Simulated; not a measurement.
All-electron atom: Dy2+ in [Xe] 4f10 (the NIST ground configuration).

Method: non-relativistic Kohn-Sham, r2SCAN, spin-polarised, spherical densities, point nucleus; open shells are filled with parallel spins first (spin-orbit coupling, left out, can overturn this in heavy ions); meta-GGA in the generalised Kohn-Sham scheme; relativity is left out, which matters for an element this heavy; computed with a radial shooting solver on a logarithmic mesh with Libxc functionals.

Energy parts (Ry):
| part | energy |
|---|---|
| total | -23289.1888 |
| kinetic | 23282.4220 |
| electron-nucleus | -55279.6909 |
| Hartree | 9213.4285 |
| exchange-correlation | -505.3484 |

Orbitals (lengths in bohr, moments of r in powers of bohr; r(max) is where P^2 peaks):
| orbital | occ. | eigenvalue (Ry) | r(max) | <r^2> |
|---|---|---|---|---|
| 1s up | 1 | -3695.634 | 0.01524 | 0.0007060 |
| 1s down | 1 | -3695.633 | 0.01524 | 0.0007060 |
| 2s up | 1 | -594.4414 | 0.08333 | 0.01118 |
| 2s down | 1 | -594.4401 | 0.08333 | 0.01118 |
| 2p up | 3 | -566.1892 | 0.06488 | 0.008312 |
| 2p down | 3 | -566.1879 | 0.06488 | 0.008312 |
| 3s up | 1 | -132.8056 | 0.2312 | 0.07174 |
| 3s down | 1 | -132.6174 | 0.2311 | 0.07164 |
| 3p up | 3 | -120.1149 | 0.2188 | 0.06706 |
| 3p down | 3 | -119.9428 | 0.2187 | 0.06695 |
| 3d up | 5 | -96.52772 | 0.1746 | 0.05335 |
| 3d down | 5 | -96.40339 | 0.1745 | 0.05324 |
| 4s up | 1 | -26.83765 | 0.5267 | 0.3610 |
| 4s down | 1 | -26.50069 | 0.5266 | 0.3612 |
| 4p up | 3 | -21.76477 | 0.5314 | 0.3806 |
| 4p down | 3 | -21.42581 | 0.5313 | 0.3810 |
| 4d up | 5 | -12.71027 | 0.5367 | 0.4334 |
| 4d down | 5 | -12.36950 | 0.5366 | 0.4350 |
| 5s up | 1 | -4.23122 | 1.242 | 2.187 |
| 5s down | 1 | -4.10543 | 1.255 | 2.256 |
| 5p up | 3 | -2.87943 | 1.359 | 2.777 |
| 5p down | 3 | -2.78595 | 1.377 | 2.879 |
| 4f up | 7 | -1.61307 | 0.5302 | 0.8570 |
| 4f down | 3 | -1.30751 | 0.5325 | 0.9590 |
| 5d up | 0 | -0.99828 | 1.831 | 6.423 |
| 5d down | 0 | -0.95878 | 1.874 | 6.771 |
| 6s up | 0 | -0.90928 | 3.290 | 15.01 |
| 6s down | 0 | -0.88546 | 3.367 | 15.63 |

The highest occupied level is 4f down at -17.790 eV. For comparison, the ionisation energy in NIST's Atomic Spectra Database is 22.89 eV (semi-empirical). In exact Kohn-Sham theory the highest level is minus the ionisation energy, but local and semilocal functionals leave it too shallow, through self-interaction and a potential that decays too fast; potentials with the right tail come closer. The electron density at the nucleus is 2.049e+05 e/bohr^3. Virial ratio -V/T = 2.00029. Summed over all electrons, <r^2> = 38.79 bohr^2, which gives a Langevin (diamagnetic) susceptibility term of -30.7 x 10^-6 cm^3/mol. The spin density at the nucleus is 1.251 e/bohr^3 (1s -0.002, 2s -0.196, 3s -3.798, 4s 1.247, 5s 4.001).

Run time: the run behind this took 0.26 s of wall time on one thread (processor not recorded).
